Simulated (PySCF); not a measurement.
Compound: [PdH(CO)3]-, C3HO3Pd (charge -1 and singlet state).
Bonds: Pd1–C3, Pd1–C5, Pd1–C7, C3–O4, C5–O6, C7–O8. Hydrogens: H2 on Pd1.

Level of theory: PBE0-D3(BJ)/def2-SVP geometry optimisation, gas phase, def2 core potentials past Kr (PySCF 2.14.0).

(1) How far are the bound atoms from Pd1?

(2) List the angles at Pd1.

(3) What is the shape at Pd1?

(4) What are the other bond lengths?

(5) Give some angles away from the centre.

(6) What are the rotational constants (commonest isotopes, rigid rotor)?

Answers

(1) 4 atoms: H2 1.677 Å, C7 1.940 Å, C5 1.941 Å, C3 1.941 Å. The nearest atom not counted as bound is O8, at 3.08 Å (others tie with it).

(2) 
```tsv
angle	degrees	distance of the outer atoms (Å)
C3–Pd1–C7	118.5	3.33
C5–Pd1–C7	117.9	3.32
C3–Pd1–C5	117.8	3.32
H2–Pd1–C5	98.1	2.74
H2–Pd1–C7	98.0	2.74
H2–Pd1–C3	98.0	2.74
```

(3) Distorted tetrahedral: angles from 98.0° to 118.5°; τ4 = (360° − α − β)/141° = 0.88 with α and β the two widest (0 for a square, 1 for a tetrahedron).

(4) C3–O4, C5–O6, C7–O8 1.154 Å.

(5) Pd1–C3–O4 169.3°.

(6) A = 1696, B = 1681, C = 861.5 MHz: an oblate symmetric top.

Point group: C3v (every atom within 0.08 Å of its image). Charge -1, singlet. PBE0-D3(BJ)/def2-SVP frequencies: not computed here.

Timing: the PBE0-D3(BJ)/def2-SVP geometry optimisation behind this (8 atoms in its input) took 92 s on one thread of Intel Xeon Platinum 8488C, with a peak memory of 0.49 GiB. The host was shared with other jobs, which can slow a run.
